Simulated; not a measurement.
Species: Cs13+. Configuration: [Ar] 3d10 4s2 4p5 4d7 (not the ground configuration). All-electron calculation, scalar-relativistic Kohn-Sham, r2SCAN, spin-polarised, spherical densities, finite nucleus; open shells are filled with parallel spins first (spin-orbit coupling, left out, can overturn this in heavy ions); meta-GGA in the generalised Kohn-Sham scheme; Fermi nuclear charge, rms radius 4.8041 fm. Program: a radial shooting solver on a logarithmic mesh with Libxc functionals.

X-ray form factor f0, the Fourier transform of the density (f0(0) = 42):

sin(theta)/lambda (1/angstrom)  f0 (electrons)
0.05                                    41.813
0.1                                     41.263
0.15                                    40.376
0.2                                     39.195
0.25                                    37.774
0.3                                     36.175
0.4                                     32.690
0.5                                     29.198
0.6                                     26.024
0.8                                     21.138
1                                       17.945
1.25                                    15.133
1.5                                     12.743
2                                        8.806

The run behind this took 0.17 s on one thread (processor not recorded).
